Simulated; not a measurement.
C II, 5 electrons, occupied as [He] 2s2 2p1. Method: non-relativistic Kohn-Sham, HCTH/407, spin-polarised, spherical densities, point nucleus; open shells are filled with parallel spins first; computed with a radial shooting solver on a logarithmic mesh with Libxc functionals.

Local quantities along the radius. ELF = 1/(1 + alpha^2) is the electron localisation function; alpha = (tau - tau_W)/tau_unif compares the Pauli kinetic energy density with that of the uniform gas (summed over spins).

| r (bohr) | ELF | alpha |
|---|---|---|
| 0.01269 | 1.000 | 0.0008496 |
| 0.01562 | 1.000 | 0.0008920 |
| 0.01923 | 1.000 | 0.0009477 |
| 0.02368 | 1.000 | 0.001022 |
| 0.02916 | 1.000 | 0.001122 |
| 0.0359 | 1.000 | 0.001261 |
| 0.0442 | 1.000 | 0.001459 |
| 0.05441 | 1.000 | 0.001752 |
| 0.067 | 1.000 | 0.002202 |
| 0.08249 | 1.000 | 0.002932 |
| 0.1016 | 1.000 | 0.004194 |
| 0.125 | 1.000 | 0.006552 |
| 0.154 | 1.000 | 0.01139 |
| 0.1895 | 0.999 | 0.02250 |
| 0.2352 | 0.997 | 0.05348 |
| 0.2896 | 0.979 | 0.1463 |
| 0.3566 | 0.818 | 0.4715 |
| 0.4391 | 0.278 | 1.610 |
| 0.5406 | 0.062 | 3.881 |
| 0.6656 | 0.077 | 3.455 |
| 0.8195 | 0.380 | 1.277 |
| 1.009 | 0.812 | 0.4818 |
| 1.242 | 0.917 | 0.3016 |
| 1.529 | 0.926 | 0.2836 |
| 1.883 | 0.892 | 0.3486 |
| 2.318 | 0.778 | 0.5340 |
| 2.854 | 0.501 | 0.9974 |
| 3.514 | 0.150 | 2.376 |
| 4.327 | 0.017 | 7.646 |
| 5.327 | 0.001 | 31.54 |

On this mesh the ELF has minima near r = 0.60 bohr, which separate the shells, and maxima near 1.4 (0.93).

Run time: the run behind this took 0.08 s of wall time on one thread of AMD EPYC 7R43. The host was shared, so the time is rough.
